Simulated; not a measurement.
A set of 12 reactions (ligand exchange), with CCSD(T)/CBS values in kJ/mol:

```
                                                                            reaction     ΔE
                           `O[SiH](O)O[SiH2]F` + CH₃NH₂ → `CN[SiH](O)O` + `O[SiH2]F`   62.5
                        `C[SiH]1[SiH2][SiH2]1` + HCl → `Cl[SiH]1[SiH2][SiH2]1` + CH₄  -91.7
                            `C[SiH2]BN` + `[NH2][AlH2]` → `C[SiH2]B[NH][AlH2]` + NH₃   26.4
                                 `[SiH3][SiH2]Cl` + `OBS` → `OBS[SiH3]` + `[SiH3]Cl`  -51.1
              `[GaH2][O][SbH2]` + `N[SiH](O)F` → `N[SiH](F)[O][SbH2]` + `[OH][GaH2]`   -7.8
                    `[NH2][Sc]([NH2])[Cl]` + `CNC` → `C[N](C)[Sc]([NH2])[NH2]` + HCl  127.6
                     `CN([SiH3])[SiH2]O` + `CC(O)=S` → `CC(=S)O[SiH2]O` + `CN[SiH3]`   -0.8
              `F[CH]([SiH3])[SnH3]` + `B[SiH2]N` → `B[SiH2]N[SiH3]` + `F[CH2][SnH3]`  -64.6
                                       `[SeH][SiH]1CS1` + HCl → `Cl[SiH]1CS1` + H₂Se  -26.4
                                         `N[SiH2][TeH]` + H–F → `F[SiH2][TeH]` + NH₃  -77.0
`[OH][Al]([Cl])[SiH2]Cl` + `S[SiH](Cl)Cl` → `Cl[SiH2]S[SiH](Cl)Cl` + `[OH][AlH][Cl]`  -63.4
                                           `BCBCC` + `CC(=O)O` → `BOC(C)=O` + `CBCC`  -90.6
```

Isolated molecules relaxed with PBE0-D4/def2-TZVP; ΔE leaves out vibrations. CBS: MP2 limit from def2 TZ/QZ plus the TZ coupled-cluster correction, frozen cores. This one scheme is used for every species. DFT in def2-TZVPP. B3LYP here is the variant with VWN-RPA as its local correlation; programs differ in this. Elements past krypton have def2 core potentials. For Ga, Sb, Sc, Se, Sn, Te outer-core shells are correlated without core-valence functions, which leaves a few kJ/mol of doubt a bond. Scalar relativity is left out up to krypton. Each species was taken in one conformer, which may not be the lowest.

**Question.** Give the mean, mean absolute and largest difference (level minus CCSD(T)/CBS, kJ/mol) for: r2SCAN-D4, PBE0-D4, B3LYP-D4, ωB97X-V, ωB97M-V, PBE, r2SCAN, PBE0, B3LYP, HF/def2-TZVPP, MP2/def2-TZVPP, SCS-MP2/def2-TZVPP, CCSD(T)/def2-TZVPP, MP2/def2-QZVPP. (An estimate is asked.)

**Answer.** The program gave:
```csv
level,mean,mean absolute,largest
r2SCAN-D4,0.8,3.2,6.4
PBE0-D4,3.0,3.9,7.6
B3LYP-D4,-1.0,2.5,-4.6
ωB97X-V,0.5,2.9,9.4
ωB97M-V,-0.6,3.0,8.2
PBE,4.2,6.0,17.0
r2SCAN,1.1,3.8,8.5
PBE0,4.0,5.0,13.2
B3LYP,0.8,6.3,12.8
HF/def2-TZVPP,-0.6,12.1,38.4
MP2/def2-TZVPP,-1.4,2.4,-9.2
SCS-MP2/def2-TZVPP,-1.7,2.7,-6.2
CCSD(T)/def2-TZVPP,0.5,1.4,4.3
MP2/def2-QZVPP,-1.8,2.8,-11.8
```

The largest T1 diagnostic in the set is 0.017, for `CC(O)=S` (customary mark 0.02).

CCSD(T)/CBS is a level of theory with its own doubt, and the functionals carry their triple-zeta basis error, so these figures describe this set and don't rank the functionals.

Wall-clock times of runs on species here (2 to 16 atoms): PBE0-D4/def2-TZVPP single point (45 runs), 0.15 to 10 s each on 2 to 4 threads, plus one NVIDIA H100 GPU for 4 of the runs; wB97X-V/def2-TZVPP single point (45 runs), 0.4 to 13 s each on 2 to 4 threads, plus one NVIDIA H100 GPU for 4 of the runs; MP2/def2-QZVPP single point (35 runs), 3.5 to 35 s each on 2 to 4 threads, plus one NVIDIA H100 GPU for 4 of the runs; PBE0-D4/def2-TZVP vibrational analysis (37 runs), 1.2 s to 6.5 min each on 2 to 4 threads, plus one NVIDIA H100 GPU for one of the runs. They ran on various AMD EPYC, Arm Neoverse and Intel Xeon processors (where recorded). Some hosts and some GPUs were shared, and the program was a development build.
